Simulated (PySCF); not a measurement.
# SiGe2H7ClO

SiGe2H7ClO is a small molecule, neutral, singlet. The structure, one conformer, was relaxed in the gas phase by PBE0-D3(BJ)/def2-SVP. No frequency run checks that it is a minimum.

SMILES: O[Si](Cl)([GeH3])[GeH3]

```xyz
12

Si   -0.019    0.104    0.773
Ge    0.041   -2.138   -0.004
Ge    0.441    1.807   -0.831
O    -1.519    0.313    1.463
Cl    1.470    0.317    2.229
H    -1.041   -2.360   -1.076
H     1.421   -2.419   -0.626
H    -0.194   -3.104    1.168
H     0.283    3.187   -0.161
H    -0.541    1.727   -2.015
H     1.878    1.676   -1.363
H    -1.720    1.188    1.814
```
Atom numbers follow the order of the file, from 1.

Shieldings: GIAO PBE0/pcSseg-1. Shifts are against computed references at the same level: H TMS (σ 31.27 ppm), Si TMS (σ 352.0 ppm). Core levels by delta-SCF with SCAN, pcX-2 on the ionised atom and pcseg-1 elsewhere, spin-free X2C (2p3/2 is the spin-free 2p value less a third of a first-order spin-orbit splitting); from the vacuum level, for chosen atoms.

Problem. Give the shieldings and core levels atom by atom.

Solution. 
```
     atoms          bonded to  σ (ppm)  δ (ppm)  core level (eV)
       Si1  1 Cl + 2 Ge + 1 O    305.5     46.5     2p3/2 107.79
       Ge2         1 Si + 3 H   1657.0        -                -
       Ge3         1 Si + 3 H   1661.4        -                -
        O4         1 Si + 1 H    254.8        -        1s 538.75
       Cl5               1 Si    833.8        -     2p3/2 205.60
  H6 H7 H8               1 Ge    27.57     3.69                -
H9 H10 H11               1 Ge    27.66     3.60                -
       H12                1 O    29.25     2.02                -
```

Values are those of this one static structure, with the three H of a rotating XH3 group averaged; atoms that internal rotation interchanges would show their mean in an NMR spectrum.

Problem. By CAM-B3LYP/def2-SVPD (TDDFT singlets, Tamm-Dancoff triplets, ionisation by delta-SCF), where does absorption start, and what does vertical ionisation take?

Solution. The lowest singlet lies at 5.96 eV (f 0.053), the strongest of the first 6 at 6.73 eV (f 0.374), the lowest triplet at 5.35 eV; vertical ionisation takes 9.50 eV.

Shieldings and excitations lack spin-orbit coupling, which matters at and next to atoms heavier than Zn.

The 3 runs behind this took 75 s in all, one thread each of AMD EPYC 9R45 96-Core on a shared host, launched as `OMP_NUM_THREADS=1 python cluster_run.py task.json out`.
